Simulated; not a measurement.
Initial-state core-level shifts of neutral nobelium when its valence configuration changes from [Rn] 5f14 7s2. Calculated with a radial shooting solver on a logarithmic mesh with Libxc functionals: non-relativistic Kohn-Sham, PBEsol, spin-unpolarised, spherical densities, point nucleus; relativity is left out, which matters for an element this heavy. Shifts are changes of the shell-averaged eigenvalues in eV (positive: less bound); the change of the density at the nucleus, which sets a Mossbauer isomer shift, is in e/bohr^3, on a base of 7.682e+05.

| valence | 3d | 4s | 4p | 6s | density at nucleus |
|---|---|---|---|---|---|
| 5f14 6d0.5 7s1.5 | +0.876 | +0.874 | +0.874 | +0.883 | -5.79 |
| 5f13 6d1 7s2 | -7.571 | -7.469 | -7.468 | -3.602 | +16.70 |
| 5f14 7s1 7p1 | -1.177 | -1.178 | -1.178 | -1.174 | -7.98 |
| 5f13 7s2 7p1 | -11.054 | -10.943 | -10.942 | -6.983 | +23.04 |
| 5f14 6d0.5 7s0.5 7p1 | -0.253 | -0.255 | -0.255 | -0.247 | -13.56 |
| 5f13.5 6d0.5 7s1.5 7p0.5 | -4.372 | -4.327 | -4.327 | -2.449 | +4.08 |
| 5f13.5 6d1 7s1.5 | -2.833 | -2.790 | -2.790 | -0.920 | +2.02 |
| 5f13.5 6d0.5 7s2 | -3.804 | -3.759 | -3.758 | -1.883 | +8.41 |
| 5f14 7s1.5 7p0.5 | -0.599 | -0.599 | -0.599 | -0.598 | -3.88 |

Time and hardware: 10 timed runs behind this took 0.13 to 0.17 s of wall time each (median 0.15 s), on one thread (processor not recorded).
